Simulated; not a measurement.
Es3+, 96 electrons, occupied as [Rn] 5f9 7p1 (not the ground configuration). All-electron calculation, scalar-relativistic Kohn-Sham, PBE, spin-polarised, spherical densities, finite nucleus; open shells are filled with parallel spins first (spin-orbit coupling, left out, can overturn this in heavy ions); Fermi nuclear charge, rms radius 5.85 fm (estimated from 0.836 A^(1/3) + 0.57 fm). Program: a radial shooting solver on a logarithmic mesh with Libxc functionals.

Unscreened Slater integrals over Kohn-Sham orbitals (eV). They are taken over the spin-up orbitals.

integral,value
"F0(7p,7p)",6.8493
"F2(7p,7p)",3.8330
"F0(7p,5f)",8.7676
"F2(7p,5f)",1.6798
"G2(7p,5f)",0.44243
"G4(7p,5f)",0.40289
"F0(7p,6p)",8.4488
"F2(7p,6p)",2.3928
"G0(7p,6p)",0.43007
"G2(7p,6p)",0.61203
"F0(7p,6s)",8.6417
"G1(7p,6s)",0.79565
"F0(5f,5f)",23.568
"F2(5f,5f)",11.819
"F4(5f,5f)",7.7568
"F6(5f,5f)",5.7100
"F0(5f,6p)",18.283
"F2(5f,6p)",7.9732
"G2(5f,6p)",4.9000
"G4(5f,6p)",3.6900
"F0(5f,6s)",21.062
"G3(5f,6s)",6.3963
"F0(6p,6p)",16.033
"F2(6p,6p)",8.8081
"F0(6p,6s)",17.487
"G1(6p,6s)",10.794
"F0(6s,6s)",19.657

Derived for the open shells (J is the average intra-shell exchange parameter used in DFT+U). 5f: F4/F2 = 0.656, F6/F2 = 0.483, J = (286 F2 + 195 F4 + 250 F6)/6435 = 0.9822 eV. 7p: J = F2/5 = 0.7666 eV.

The run behind this took 0.26 s (wall time) on one thread (processor not recorded).
